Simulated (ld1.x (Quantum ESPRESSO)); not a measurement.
**What one change does to a pseudopotential (Po, TM)**

polonium, norm-conserving Troullier–Martins (Kleinman–Bylander form), made with ld1.x (Quantum ESPRESSO) 7.5 (LDA (PZ), scalar-relativistic). Core [Xe] 4f14 5d10, reference 6s1 6p5. Waves: 6p (bound): rc 2.05 bohr; 6s (bound): rc 1.50 bohr. Local part: the s channel. Core correction: a·sin(br)/r model core inside 1.00 bohr.

Change: fully relativistic.

Cutoffs: the cutoffs (Ry, on a coarse ladder) from which the occupation-weighted sum of valence levels, in a spherical-Bessel basis at the reference potential, stays within 10 and 1 mRy of its value at 400 Ry; they do not see the model core or the augmentation charge, which bear on the density cutoff. Errors are all-electron minus pseudo energies relative to the spin-unpolarised reference configuration.

**Question.** How do hardness, ghosts and transferability respond?

**Answer.** The potential gets neither clearly harder nor softer (45 Ry and 110 Ry → 45 Ry and 110 Ry); the s channel sets the loose cutoff, while the largest relative change is in p, which becomes harder; the number of tests with a reliable result goes from 9 to 7; of the 7 tests that both files solve, the error grows in 0 and shrinks in 3 by more than 15 % and 0.3 meV (median size 28.2 → 27.2 meV); neither file shows a bound ghost.

```tsv
quantity	base	changed
cutoff, loose	45 Ry	45 Ry
cutoff, tight	110 Ry	110 Ry
loose cutoff by channel (10 mRy a level)	p 10 Ry, s 40 Ry	p 15 Ry, s 40 Ry
bound ghosts	none	none
error for 6s2 6p4, meV [ΔE -11.56 → -11.26 eV]	-27	-27
error for 6s2 6p3, meV [ΔE -2.13 → -1.65 eV]	-25	-19
error for 6s2 6p2, meV [ΔE 15.16 → 15.85 eV]	-39	-27
error for 6s1 6p4, meV [ΔE 10.11 → 10.30 eV]	-8.6	-4.7
error for 6s2 6p0, meV [ΔE 76.05 → 77.26 eV]	-274	-252
error for 6s2 6p4.3, meV [ΔE -13.00 → -12.76 eV]	-28	-29
error for 6s0 6p6, meV [ΔE 11.91 → 11.59 eV]	-35	-31
s: phases at 2.25 bohr within 0.05 rad from the reference energy up to (Ry; the scan ends near 5)	1.2	1.2
```

Of two timed runs behind this, the shorter needed 1.5 s of wall time and the longer 1.6 s, on one thread (processor not recorded).
